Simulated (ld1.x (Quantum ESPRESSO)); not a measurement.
# manganese: excitation energies, all-electron against PAW

* Element: Mn (Z = 25)
* Generator: ld1.x (Quantum ESPRESSO) 7.5
* Type: PAW
* Functional: BLYP
* Relativity: fully relativistic
* Frozen core: [Ar]
* Valence charge: 7
* Reference configuration: 3d5 4s1 4p0 (charge +1)
* Partial waves: 4s (bound): rcut 2.05, rcutus 2.30 bohr; 4s channel at 1.8 Ry: rcut 2.05, rcutus 2.30 bohr; 4p (bound, empty): rcut 2.55, rcutus 2.95 bohr; 4p channel at -0.05 Ry: rcut 2.55, rcutus 2.95 bohr; 3d (bound): rcut 1.25, rcutus 1.65 bohr; 3d channel at -0.1 Ry: rcut 1.25, rcutus 1.65 bohr
* Local potential: all-electron potential smoothed inside 2.85 bohr (lloc = -1)
* Core correction: Bessel-smoothed model core inside 1.00 bohr
* Augmentation charge: BG, radius 1.35 bohr

Open shells are filled in proportion to 2j + 1 (rel_dist='average').

Energies are relative to the spin-unpolarised reference configuration 3d5 4s1 4p0; without spin polarisation the order of configurations can differ from experiment.

```csv
valence configuration,charge,ΔE all-electron (eV),error AE − PS (meV)
3d5 4s2 4p0,0,-8.401,-0.5
3d5 4s0 4p0,+2,15.769,-2.0
3d4 4s0 4p0,+3,48.289,-370
3d5 4s0 4p2,0,-0.381,+0.5
3d6 4s0 4p0,+1,-1.470,-103
3d4 4s2 4p0,+1,4.680,-196
3d4 4s2 4p1,0,-0.603,-177
```

Levels in the configuration 3d4 4s2 4p0:

| level | all-electron (eV) | pseudo (eV) |
| --- | --- | --- |
| 3d j=3/2 | -20.199 | -20.668 |
| 3d j=5/2 | -20.064 | -20.536 |
| 4s j=1/2 | -13.509 | -13.546 |

The ghost test of this file was not conclusive.

Run time: the calculation behind this took 3.5 s (wall time) on one thread (processor not recorded).
